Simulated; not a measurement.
Cost against result

Saddle point of CH8OSSi, closed shell (CH₆OSi ([CH3][O][SiH3]) + H₂S → SiH₄S ([SiH3][SH]) + CH₄O ([CH3][OH]); bonds formed: Si1–S8, O2–H7; bonds broken: Si1–O2, H7–S8), PBE0-D4/def2-TZVP structure:

```
12
angstrom
Si -0.1067 0.9167 0.9033
O 0.0164 -0.1814 -0.5438
C -0.9810 -1.1063 -0.9900
H -1.5808 1.0751 0.6094
H 0.3793 2.3111 0.8019
H -0.1235 0.2620 2.2328
H 1.0219 -0.4819 -0.3724
S 2.3181 0.1343 0.7769
H -1.9533 -0.6439 -0.8293
H -0.8245 -1.2933 -2.0512
H -0.9111 -2.0353 -0.4225
H 2.7452 1.0429 -0.1154
```

Barriers are electronic and count from the start structure reached by relaxing down the imaginary mode.

Program: an electronic-structure code. Basis: as named in each row. Cores are frozen in the correlated methods. B3LYP uses VWN-RPA correlation. Extrapolation: Hartree–Fock as exp(−7.88 √X), correlation as X^−2.97.

Times are rough, for one single point on 4 threads of a shared host (Intel Xeon).

The estimate by CCSD(T) at an estimated basis limit (MP2 extrapolated from triple and quadruple zeta, plus CCSD(T) − MP2 in triple zeta) is 1.299 eV.

```csv
method,basis,time (s),barrier (eV),method less estimate
HF,STO-3G,under 1,2.152,0.853
PBE-D4,STO-3G,under 1,0.549,-0.750
SPW92,def2-SVP,under 1,0.569,-0.730
PBE-D4,def2-SVP,1,0.888,-0.411
B3LYP-D4,6-31G,2,0.729,-0.570
PBE0-D4,def2-SVP,2,1.018,-0.282
SPW92,def2-TZVPP,2,0.679,-0.621
PBE-D4,def2-TZVPP,4,0.972,-0.328
BLYP-D4,def2-TZVPP,4,1.206,-0.093
BHLYP-D4,def2-TZVPP,5,1.445,0.145
wB97M-V,def2-SVP,6,1.152,-0.147
B3LYP-D4,def2-TZVPP,6,1.292,-0.007
CCSD(T),def2-SVP,6,1.475,0.176
r2SCAN-D4,def2-TZVPP,6,1.113,-0.186
CAM-B3LYP-D4,def2-TZVPP,7,1.357,0.058
PBE0-D4,def2-TZVPP,7,1.100,-0.200
r2SCAN0-D4,def2-TZVPP,8,1.187,-0.112
RPA on PBE,def2-TZVPP,11,1.404,0.105
B2PLYP,def2-TZVPP,12,1.361,0.062
PBE-QIDH,def2-TZVPP,12,1.221,-0.078
B97M-V,def2-TZVPP,13,1.292,-0.007
wB97X-V,def2-TZVPP,14,1.316,0.017
wB97M-V,def2-TZVPP,14,1.251,-0.048
MP2,def2-QZVPP,44,1.247,-0.052
CCSD(T),def2-TZVPP,160,1.352,0.053
```

All methods are single points on the PBE0-D4 structures.

T1 diagnostic: at most 0.012.

Labels in which every atom is bracketed show which atoms are joined, not bond orders.
